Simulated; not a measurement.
Reaction (cleavage of the Ge–Si bond): `[SiH3][GeH2][SiH2][GeH2][SiH3]` + `C#CO` → `C#C[O][GeH2][SiH3]` + `[SiH3][GeH2][SiH3]`

Calculated with an electronic-structure code (gas phase, PBE0-D4/def2-TZVP geometries, no zero-point term in ΔE). CBS: MP2 limit from def2 TZ/QZ plus the TZ coupled-cluster correction, frozen cores. This one scheme is used for every species. DFT in def2-TZVPP. For Ge outer-core shells are correlated without core-valence functions, which leaves a few kJ/mol of doubt a bond. Scalar relativity is left out up to krypton. One conformer a species, not always the lowest.

```json
{"level": "revPBE-D4", "ΔE (eV)": "0.00"}
{"level": "SCS-MP2/def2-QZVPP", "ΔE (eV)": "-0.18"}
```

Problem. What does CCSD(T)/CBS give? (Estimate.)

Solution. The calculation gave: -0.04 eV. The listed levels differ from it by 0.04, -0.14 eV.

Largest T1 diagnostic among the species: 0.013.

In def2-TZVPP, CCSD(T) changes the Hartree–Fock value by +0.27 eV (the triples alone add +0.02 eV) and MP2 changes it by +0.25 eV. At CCSD(T), def2-SVP lies −0.04 eV from the extrapolated value and def2-TZVPP −0.04 eV. Leaving LDA and LC-ωPBE aside and taking each functional with its dispersion term where it has one, the values, not all of them listed here, spread over 0.24 eV, from B2PLYP to HSE06-D4. LDA lies +0.07 eV from PBE without D4.

CCSD(T)/CBS has its own doubt, a few kJ/mol and more with outer-core shells, so smaller differences from it don't rank the levels.

Wall times of runs on species here (5 to 17 atoms): revPBE-D4/def2-TZVPP single point (4 runs), 0.4 to 3 s each on 3 to 4 threads, plus one NVIDIA H100 GPU for one of the runs; PBE0-D4/def2-TZVP vibrational analysis (3 runs), 10 s to 4 min each on 4 threads. The processor was Arm Neoverse V2 (where recorded). Some hosts and some GPUs were shared with other jobs. The program was a development build.
